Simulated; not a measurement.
Relative stability

The two ends of one reaction step of C2H9AlSi, singlet (PBE0-D4/def2-TZVP).

A:

```
13
angstrom
Al 0.5156 -0.0073 -1.1358
Si 0.3498 -0.4232 2.0223
C 0.1248 -1.2141 0.3499
H 1.9504 -0.0759 -1.8212
C -0.8150 1.2729 -1.7640
H -0.5605 0.7486 2.1650
H 1.7447 0.0798 2.1788
H 0.0759 -1.3528 3.1533
H -0.9171 -1.5496 0.2828
H 0.7714 -2.0968 0.2975
H -0.3977 2.2841 -1.8078
H -1.7089 1.3036 -1.1363
H -1.1332 1.0306 -2.7842
```

B:

Al1  (-0.139, -0.086, -0.165)
Si2  (1.166, 0.803, 1.730)
C3  (-0.424, -2.016, -0.296)
H4  (0.534, -2.540, -0.385)
C5  (-0.815, 1.172, -1.502)
H6  (0.670, 2.129, 2.205)
H7  (2.594, 1.010, 1.336)
H8  (1.186, -0.104, 2.916)
H9  (-1.042, -2.303, -1.150)
H10  (-0.897, -2.404, 0.612)
H11  (-1.460, 1.925, -1.037)
H12  (-1.383, 0.688, -2.300)
H13  (0.010, 1.725, -1.964)
(Å)

Program: an electronic-structure code. Basis: def2-TZVPP. Cores are frozen in the correlated methods. B3LYP uses VWN-RPA correlation.

Q: Which structure is lower at CCSD(T), and by how much? (An estimate is asked for; the value comes from the calculation.)

A: The calculation gives: A, by 3.9 kJ/mol (electronic energy, against the other); a gap this small isn't resolved in one triple-zeta basis. By their contacts, A is C₂H₉AlSi ([CH3][AlH][CH2][SiH3]) and B is C₂H₉AlSi ([CH3][Al]([CH3])[SiH3]).

Q: Do the other methods give the same order? (A judgement: the text doesn't fix the answer.)

A: By the calculation: Not all: SPW92, PBE-D4, PBE0-D4 give the other order.

```json
{"method": "SPW92", "E(B) − E(A) (kJ/mol)": "-5.6"}
{"method": "PBE-D4", "E(B) − E(A) (kJ/mol)": "-8.5"}
{"method": "BLYP-D4", "E(B) − E(A) (kJ/mol)": "0.1"}
{"method": "r2SCAN-D4", "E(B) − E(A) (kJ/mol)": "0.7"}
{"method": "B97M-V", "E(B) − E(A) (kJ/mol)": "10.5"}
{"method": "PBE0-D4", "E(B) − E(A) (kJ/mol)": "-4.2"}
{"method": "B3LYP-D4", "E(B) − E(A) (kJ/mol)": "2.4"}
{"method": "r2SCAN0-D4", "E(B) − E(A) (kJ/mol)": "2.8"}
{"method": "BHLYP-D4", "E(B) − E(A) (kJ/mol)": "7.1"}
{"method": "CAM-B3LYP-D4", "E(B) − E(A) (kJ/mol)": "6.0"}
{"method": "wB97X-V", "E(B) − E(A) (kJ/mol)": "4.4"}
{"method": "wB97M-V", "E(B) − E(A) (kJ/mol)": "10.2"}
{"method": "B2PLYP", "E(B) − E(A) (kJ/mol)": "4.2"}
{"method": "PBE-QIDH", "E(B) − E(A) (kJ/mol)": "3.5"}
{"method": "RPA on PBE", "E(B) − E(A) (kJ/mol)": "5.2"}
{"method": "HF", "E(B) − E(A) (kJ/mol)": "10.3"}
{"method": "MP2", "E(B) − E(A) (kJ/mol)": "12.1"}
{"method": "CCSD", "E(B) − E(A) (kJ/mol)": "4.4"}
{"method": "CCSD(T)", "E(B) − E(A) (kJ/mol)": "3.9"}
```

No T1 diagnostic of these runs exceeds 0.012.

Labels in which every atom is bracketed show which atoms are joined, not bond orders.

For scale, one of the runs: CCSD(T)/def2-TZVPP, 272 basis functions, launched by `dft run in.yaml --threads 4 --pin off --events-out ev --progress --plain --max-ram 9574MiB`. Hardware: 4 CPU threads of an Arm Neoverse N1, shared host. Wall time 3.1 min; peak host memory 6.7 GiB.
